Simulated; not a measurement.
Reactions of `OC[SiH]1CO1`.

Isolated molecules relaxed with PBE0-D4/def2-TZVP; ΔE leaves out vibrations. CCSD(T)/CBS is the MP2 limit (def2-TZVPP, def2-QZVPP) plus CCSD(T) − MP2 in def2-TZVPP, frozen cores. This one scheme is used for every species, atoms too. For atomizations the MP2-based limit and the directly extrapolated one differ by several kJ/mol either way, and by 10 to 25 for some Ge, Se and Sn compounds, so smaller differences from it don't rank the levels. Functionals use def2-TZVPP. Open shells (•) are unrestricted, without spin–orbit coupling. Spin–orbit coupling would lower the free atoms: a little for C, O, Si. Bonds to Br, Se are less sure, by a few kJ/mol each and by 10 to 20 or more in all where they break to atoms, as the def2 sets lack core-valence functions. Scalar relativity is left out up to krypton. Each species was taken in one conformer, which may not be the lowest.

```tsv
reaction	CCSD(T)/CBS(def2) (kJ/mol)
`OC[SiH]1CO1` + H₂S → `S[SiH]1CO1` + CH₃OH	-81
`OC[SiH]1CO1` + HBr → `Br[SiH]1CO1` + CH₃OH	-115
`OC[SiH]1CO1` → 2 C• + 6 H• + 2 O• + Si•	?
`OC[SiH]1CO1` + SiH₄ → `[SiH3]C[SiH]1CO1` + H₂O	-130
`OC[SiH]1CO1` + HCl → `Cl[SiH]1CO1` + CH₃OH	?
`OC[SiH]1CO1` + `CBO` → `CB(O)[SiH]1CO1` + CH₃OH	3
`OC[SiH]1CO1` + H₂ → `C[SiH]1CO1` + H₂O	-146
`OC[SiH]1CO1` + H₂Se → `[SeH][SiH]1CO1` + CH₃OH	-88
`OC[SiH]1CO1` + `[AlH2][Cl]` → `[Cl][AlH][SiH]1CO1` + CH₃OH	?
```

Question: Fill in the missing values. (Estimate.)

Answer: Computed: `OC[SiH]1CO1` → 2 C• + 6 H• + 2 O• + Si•: +4112.4 kJ/mol; `OC[SiH]1CO1` + HCl → `Cl[SiH]1CO1` + CH₃OH: -117.1 kJ/mol; `OC[SiH]1CO1` + `[AlH2][Cl]` → `[Cl][AlH][SiH]1CO1` + CH₃OH: -23.0 kJ/mol.

Largest T1 diagnostic: 0.015, for `CB(O)[SiH]1CO1`.

Wall-clock times of runs on species here (2 to 13 atoms): PBE0-D4/def2-TZVPP single point (19 runs), 0.05 to 4.4 s each; PBE0-D4/def2-TZVP relaxation (19 runs), 0.15 to 78 s each; CCSD(T)/def2-TZVPP single point (19 runs), 0.1 s to 19 min each; PBE0-D4/def2-TZVP vibrational analysis (18 runs), 0.15 s to 4.4 min each. They ran on 2 to 4 threads of various AMD EPYC and Arm Neoverse processors (where recorded). Some hosts were shared, so the times are rough. The program was a development build.
